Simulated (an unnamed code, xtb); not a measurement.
One start relaxed at several levels (xtb for GFN2-xTB, else the unnamed code in def2-TZVP with def2 ECPs; the unnamed code runs restricted): SnBr4 (intended: SMILES [Br][Sn]([Br])([Br])[Br]), every atom displaced at random, sigma 0.30 A.

```xyz
5

Br    -2.3906    -0.8264     0.5128
Sn    -0.0800    -0.0923     0.1493
Br     1.5737    -2.1888     0.6023
Br     0.6707     2.2234     1.2469
Br     0.2262     0.8842    -2.5112
```
Charge 0, spin multiplicity 1.

Bonds are judged by distance (1.2 times the sum of covalent radii, 1.32 for bridging hydrogen, 1.5 where pieces are held stiffly; atoms across a flat four-ring of two O, N, S or halogen bridges, and doubly bridged s-block atoms, are not joined).

```json
[
 {"level": "GFN2-xTB", "first stationary point": "minimum", "lowering from it (kcal/mol)": "0.0", "final structure": "same bonds", "point group": "Td", "Br–Sn bonds (Å)": "2.552", "lowest mode (cm⁻¹)": "48", "rough cost (core-s, shared machine)": "-"},
 {"level": "PBE", "first stationary point": "minimum", "lowering from it (kcal/mol)": "0.0", "final structure": "same bonds", "point group": "Td", "Br–Sn bonds (Å)": "2.478", "lowest mode (cm⁻¹)": "55", "rough cost (core-s, shared machine)": "200"},
 {"level": "PBE0", "first stationary point": "minimum", "lowering from it (kcal/mol)": "0.0", "final structure": "same bonds", "point group": "Td", "Br–Sn bonds (Å)": "2.448", "lowest mode (cm⁻¹)": "58", "rough cost (core-s, shared machine)": "700"}
]
```
